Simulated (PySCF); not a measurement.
**¹⁷O chemical shifts**

No solvent model, non-relativistic, rapidly exchanging positions averaged, a single conformation. Geometry from GFN2-xTB; GIAO PBE0/pcSseg-1 shieldings; PySCF.

Shieldings were converted by a linear fit to measured shifts: ¹⁷O: δ = 266.70 − 0.911σ (rms 10.7 ppm, 155 shifts, 12.2 ppm with the 3 outliers that the fit left out vs liquid water, solution or neat liquid). A few per cent of atoms miss by over 2 rms, more outside the fitted compound classes.

Q: Give the ¹⁷O shifts of `C=CC[C@@H]1C[C@@H]([Si@H](F)[SiH3])O1`, `C=C[Si@@](F)(O[SiH3])C1CCC1`, `O=C(O)C/C=C(\Cl)[SiH2][SiH3]`.

A: 
```json
{"compound": "C=CC[C@@H]1C[C@@H]([Si@H](F)[SiH3])O1", "environment": "ether oxygen", "δ (ppm)": "-13.4"}
{"compound": "C=C[Si@@](F)(O[SiH3])C1CCC1", "environment": "oxygen bonded to 2 Si", "δ (ppm)": "-10.5"}
{"compound": "[O:1]=[C:2]([OH:3])[CH2:4]/[CH:5]=[C:6](\\[Cl:7])[SiH2:8][SiH3:9]", "environment": "O1: carbonyl oxygen", "δ (ppm)": "366.4"}
{"compound": "[O:1]=[C:2]([OH:3])[CH2:4]/[CH:5]=[C:6](\\[Cl:7])[SiH2:8][SiH3:9]", "environment": "O3: acid hydroxyl oxygen", "δ (ppm)": "151.8"}
```

Q: Order these by ¹⁷O shift, lowest first.
A. C[SiH2]C(=O)[C@@H]1CC[SiH2][C@H]1F
B. CO[C@@H]1C=C([SiH2]C)[C@@H](F)[SiH2]1
C. CC(C)[Si@@H](F)[C@H]1OC=C[SiH2]1
D. C=C[C@@H](F)/C(=C\[SiH3])CO[SiH3]

A: D (-32.8 ppm, oxygen bonded to C, Si), B (7.0 ppm, ether oxygen), C (99.3 ppm, ether oxygen), A (694.1 ppm, carbonyl oxygen).

In solution the two oxygens of a carboxylic acid give one averaged line by proton exchange, and hydrogen bonding shields acid and N–H amide carbonyl oxygens by tens of ppm; neither is in these numbers.

Timing: 7 timed runs behind this (PBE0/pcSseg-1 NMR shielding; inputs of 18 to 23 atoms) took 63 s to 2.5 min of wall time each (median 2.1 min), on one thread of Arm Neoverse N1 or Arm Neoverse V1. The hosts were shared, so the times are rough.
